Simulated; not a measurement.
Cartesian coordinates (Å):
```xyz
82

Si     2.0359    -0.6737    -0.6641
Si     0.6647    -2.0362     0.6717
Si     0.6719     0.6687    -2.0288
Si     3.4141    -2.0155    -2.0171
Si     3.4005     0.6826     0.6887
Si    -0.6867    -3.4010    -0.6853
Si    -0.6843    -0.6857    -3.3929
Si    -0.6734    -0.6679     2.0362
Si    -0.6679     2.0362    -0.6650
Si     2.0745    -3.3908    -3.3813
Si     2.0136    -3.4109     2.0217
Si     2.0183     2.0143    -3.4106
Si     2.0484     2.0434     2.0496
Si     4.7493    -0.6977     2.0358
Si     4.7461     2.0253    -0.6994
Si    -2.0487    -2.0458    -2.0432
Si    -2.0380     0.6730     0.6719
Si     0.6988    -4.7465    -2.0310
Si     0.6999    -2.0365    -4.7361
Si     0.6839     0.6838     3.4011
Si     0.6901     3.3989     0.6890
Si     3.3898    -2.0703     3.3857
Si     3.3923     3.3810    -2.0731
Si    -3.4005    -0.6845    -0.6816
Si     2.0295    -0.7048     4.7440
Si     2.0371     4.7386    -0.7025
Si    -2.0325    -4.7483     0.6984
Si    -2.0215    -2.0213     3.4082
Si    -2.0285     0.7015    -4.7389
Si    -2.0129     3.4119    -2.0186
Si    -3.3905    -3.3926     2.0674
Si    -3.3867     2.0708    -3.3836
Si    -3.4115     2.0212     2.0231
Si    -0.7028     2.0279     4.7486
Si    -0.6965     4.7439     2.0348
Si    -4.7475    -2.0354     0.6983
Si    -4.7446     0.7004    -2.0295
Si    -2.0679     3.3891     3.3919
H      4.3138    -2.8577    -1.1460
H      4.2876    -1.1290    -2.8710
H      2.9508    -4.2608    -4.2548
H      2.8542    -4.3091     1.1475
H      1.1357    -4.2865     2.8819
H      2.8646     1.1372    -4.3004
H      1.1358     2.8629    -4.2930
H      2.9241     2.9133     2.9239
H      5.6298     0.1646     2.9071
H      5.6408    -1.5453     1.1621
H      5.6314     2.8933     0.1612
H      5.6328     1.1462    -1.5468
H     -2.9233    -2.9152    -2.9189
H     -0.1653    -5.6230    -2.9047
H      1.5391    -5.6424    -1.1546
H     -0.1636    -2.9075    -5.6154
H      1.5498    -1.1649    -5.6274
H      4.2588    -2.9488     4.2574
H      4.2659     4.2483    -2.9517
H      2.8944     0.1532     5.6351
H      1.1527    -1.5620     5.6237
H      2.9071     5.6256     0.1538
H      1.1589     5.6207    -1.5555
H     -2.8986    -5.6370    -0.1605
H     -1.1554    -5.6315     1.5513
H     -2.8711    -1.1486     4.2990
H     -1.1417    -2.8729     4.2903
H     -2.8915    -0.1596    -5.6287
H     -1.1503     1.5546    -5.6206
H     -2.8620     4.3051    -1.1475
H     -1.1341     4.2916    -2.8740
H     -4.2583    -4.2665     2.9454
H     -4.2564     2.9513    -4.2534
H     -4.3054     2.8688     1.1515
H     -4.2911     1.1411     2.8775
H      0.1571     2.8875     5.6427
H     -1.5606     1.1484     5.6252
H      0.1621     5.6296     2.9046
H     -1.5492     5.6285     1.1589
H     -5.6324    -2.8994    -0.1670
H     -5.6341    -1.1601     1.5495
H     -5.6265    -0.1617    -2.8996
H     -5.6344     1.5510    -1.1565
H     -2.9459     4.2600     4.2630
```
Charge 0, multiplicity 1.

### Question
Give the LUMO, HOMO–LUMO gap, total energy, HOMO, vertical electron affinity (Delta-SCF), dipole moment and vertical ionisation energy (Delta-SCF) at the level PBE-D3(BJ)/def2-SVP run with an electronic-structure code.

### Answer

```json
{
 "LUMO": "-2.42 eV",
 "HOMO–LUMO gap": "3.48 eV",
 "total_energy": "-299840.07 eV",
 "HOMO": "-5.90 eV",
 "vertical electron affinity (Delta-SCF)": "1.24 eV",
 "dipole_moment": "0.02 D",
 "vertical ionisation energy (Delta-SCF)": "7.13 eV"
}
```
